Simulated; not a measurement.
Lr42+, 61 electrons, occupied as [Kr] 4d10 4f14 5s1 (the NIST ground configuration).

Method: scalar-relativistic Kohn-Sham, LB94 model potential, spin-polarised, spherical densities, finite nucleus; open shells are filled with parallel spins first (spin-orbit coupling, left out, can overturn this in heavy ions); Fermi nuclear charge, rms radius 5.95 fm (estimated from 0.836 A^(1/3) + 0.57 fm); computed with a radial shooting solver on a logarithmic mesh with Libxc functionals.

Energy parts (Ry):
kinetic: 91442.5698
electron-nucleus: -182760.6472
Hartree: 19251.8594
(The LB94 potential has no energy functional, so no total or exchange-correlation energy is given.)

Orbitals (lengths in bohr, moments of r in powers of bohr; <r^-3> diverges for s and p1/2; r(90%) holds 90 % of the orbital's charge):
| orbital | occ. | eigenvalue (Ry) | <1/r> | <r^-3> | r(90%) | <r^2> |
|---|---|---|---|---|---|---|
| 1s up | 1 | -11450.52 | 153.2 | - | 0.0214 | 0.0001863 |
| 1s down | 1 | -11450.44 | 153.2 | - | 0.0214 | 0.0001863 |
| 2s up | 1 | -2334.388 | 36.21 | - | 0.0752 | 0.002736 |
| 2s down | 1 | -2334.353 | 36.21 | - | 0.0752 | 0.002736 |
| 2p up | 3 | -1873.099 | 28.05 | 78660 | 0.0759 | 0.002628 |
| 2p down | 3 | -1873.075 | 28.05 | 78660 | 0.0759 | 0.002628 |
| 3s up | 1 | -692.2714 | 13.18 | - | 0.182 | 0.01755 |
| 3s down | 1 | -692.2447 | 13.18 | - | 0.182 | 0.01755 |
| 3p up | 3 | -567.2166 | 10.94 | 20070 | 0.195 | 0.01980 |
| 3p down | 3 | -567.1951 | 10.94 | 20060 | 0.195 | 0.01980 |
| 3d up | 5 | -477.7054 | 10.00 | 1983 | 0.184 | 0.01665 |
| 3d down | 5 | -477.6848 | 10.00 | 1983 | 0.184 | 0.01665 |
| 4s up | 1 | -264.6285 | 5.836 | - | 0.375 | 0.07798 |
| 4s down | 1 | -264.6162 | 5.833 | - | 0.375 | 0.07803 |
| 4p down | 3 | -223.4735 | 4.968 | 5733 | 0.413 | 0.09349 |
| 4p up | 3 | -223.4600 | 4.971 | 5740 | 0.413 | 0.09340 |
| 4d down | 5 | -189.0496 | 4.506 | 535.8 | 0.431 | 0.09896 |
| 4d up | 5 | -189.0254 | 4.509 | 536.6 | 0.431 | 0.09885 |
| 4f down | 7 | -155.4869 | 4.200 | 128.2 | 0.421 | 0.08862 |
| 4f up | 7 | -155.4717 | 4.202 | 128.4 | 0.421 | 0.08848 |
| 5s down | 0 | -135.6735 | 3.016 | - | 0.679 | 0.2659 |
| 5s up | 1 | -135.5527 | 3.014 | - | 0.680 | 0.2661 |
| 5p down | 0 | -119.5659 | 2.668 | 2112 | 0.742 | 0.3160 |
| 5p up | 0 | -119.4675 | 2.665 | 2106 | 0.742 | 0.3164 |
| 6s down | 0 | -83.32922 | 1.867 | - | 1.08 | 0.6840 |
| 6s up | 0 | -83.30913 | 1.866 | - | 1.08 | 0.6845 |

The highest occupied level is 5s up at -1844.3 eV. The configuration is held as typed, so some empty levels lie below it. The electron density at the nucleus is 1.784e+07 e/bohr^3 (large components only). Spin moment in Bohr magnetons: 1. The density falls to 0.001 e/bohr^3 at r = 1.04 bohr. For comparison, the ionisation energy in NIST's Atomic Spectra Database is 1810 eV (theoretical). In exact Kohn-Sham theory the highest level is minus the ionisation energy, but local and semilocal functionals leave it too shallow, through self-interaction and a potential that decays too fast; potentials with the right tail come closer. The spin density at the nucleus is 29667 e/bohr^3 (1s 137, 2s 30, 3s 14, 4s 56, 5s 29429). Summed over all electrons, <r^2> = 3.554 bohr^2, which gives a Langevin (diamagnetic) susceptibility term of -2.81 x 10^-6 cm^3/mol.

Cost: the run behind this needed 0.29 s of wall time on one thread (processor not recorded).
